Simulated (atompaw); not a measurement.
# Pseudopotential generation for Ag (Z = 47): PAW (atompaw), PBE, scalar-relativistic.

The input file (atompaw 4.2.0.5):

```
Ag 47
GGA-PBE scalarrelativistic loggrid 1500 logderivrange -6 5 276
5 5 4 0 0 0
5 0 0.75
5 1 0.25
0 0 0
c
c
c
c
v
c
c
v
v
c
v
2
2.60 1.95 2.05 2.20
y
4.2
n
n
y
0.75
n
modrrkj vanderbiltortho besselshape
3 0.5 troulliermartins
2.60
2.60
1.15
2.60
2.00
2.60
PWSCFOUT
UPFDX 0.0125d0 UPFXMIN -7.d0 UPFZMESH 47.d0
END
```

Command:

```bash
atompaw < Ag.input > Ag.log
```

The program printed (summary file):

```
[... start of the log left out ...]
   Valence                  :     -490.46725143217839

 PAW parameters:
       lmax =            2
         rc =    2.6150639483600138
        irc =         1105
   rc_shape =    1.9649911787344434
    rc_vloc =    2.0519516177981836
    rc_core =    2.2182917030431826
   Vloc: Norm-conserving Troullier-Martins with l= 3;e=   5.0000E-01
   Projector type: modified RKKJ projectors + Vanderbilt ortho.
   Bessel compensation charge shape zeroed at   1.9650E+00

 Number of basis functions     6
 No.   n  nodes  l      Energy         Cp coeff         Occ
  1    5    4    0   -0.3526199E+00 -0.1554748E+02  0.7500000E+00
  2  999    5    0    0.4200000E+01 -0.2801390E+00  0.0000000E+00
  3    4    2    1   -0.4346583E+01 -0.6017135E+00  0.6000000E+01
  4    5    3    1   -0.7637267E-01  0.1139894E+03  0.2500000E+00
  5    4    1    2   -0.5882875E+00  0.1393025E+01  0.1000000E+02
  6  999    2    2    0.7500000E+00  0.4056362E+01  0.0000000E+00

 Eigenvalues of overlap operator (in the basis of projectors):
    1       -1.17044246E-02
    2        8.64034199E-01
    3        1.71566117E+00
    4        5.46102630E+01
    5        2.13634880E+04
    6        6.84861975E+04

The overlap operator has at least one negative eigenvalue!
It might be not positive definite...
Program is stopping.
This probably means that your projectors are too similar
or that your PAW basis is incomplete.
Advice: try to change your input parameters (f.i. : reference energies).
```

The run stopped because the overlap operator built from these waves and projectors is not positive definite.

The run took about 2.5 s on one core of a shared server CPU.
